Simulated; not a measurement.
All-electron atom: Sg VI in [Rn] 5f14 6d1.

Calculated with a radial shooting solver on a logarithmic mesh with Libxc functionals: Dirac Kohn-Sham, PBEsol, spin-unpolarised, spherical densities, finite nucleus; open shells fill j = l - 1/2 first; Fermi nuclear charge, rms radius 5.97 fm (estimated from 0.836 A^(1/3) + 0.57 fm).

Energy parts (eV):
part                       energy
total                 -1108360.28
kinetic                1494730.87
electron-nucleus      -2983600.18
Hartree                 397320.04
exchange-correlation    -16811.02

Orbitals (lengths in bohr, moments of r in powers of bohr; r(max) is where P^2 peaks):
orbital,occ.,eigenvalue (eV),r(max)
1s1/2,2,-165120.7,0.006084
2s1/2,2,-32716.70,0.03846
2p1/2,2,-31788.80,0.02596
2p3/2,4,-23822.20,0.03693
3s1/2,2,-8660.129,0.1098
3p1/2,2,-8215.655,0.1004
3p3/2,4,-6314.054,0.1218
3d3/2,4,-5616.175,0.09254
3d5/2,6,-5269.375,0.09793
4s1/2,2,-2426.993,0.2432
4p1/2,2,-2214.287,0.2377
4p3/2,4,-1684.718,0.2775
4d3/2,4,-1351.280,0.2636
4d5/2,6,-1260.997,0.2742
4f5/2,6,-821.8445,0.2261
4f7/2,8,-795.9346,0.2307
5s1/2,2,-629.2248,0.4888
5p1/2,2,-537.5201,0.4956
5p3/2,4,-392.8415,0.5726
5d3/2,4,-258.9543,0.5984
5d5/2,6,-237.9343,0.6214
6s1/2,2,-143.9444,1.000
6p1/2,2,-113.9007,1.064
6p3/2,4,-87.6272,1.264
5f5/2,6,-85.4996,0.6975
5f7/2,8,-81.7579,0.7120
6d3/2,1,-53.1638,1.545
6d5/2,0,-50.7795,1.616

The highest occupied level is 6d3/2 at -53.164 eV. The density falls to 0.001 e/bohr^3 at r = 3.07 bohr.

Run time: the calculation behind this took 0.23 s (wall time) on one thread (processor not recorded).
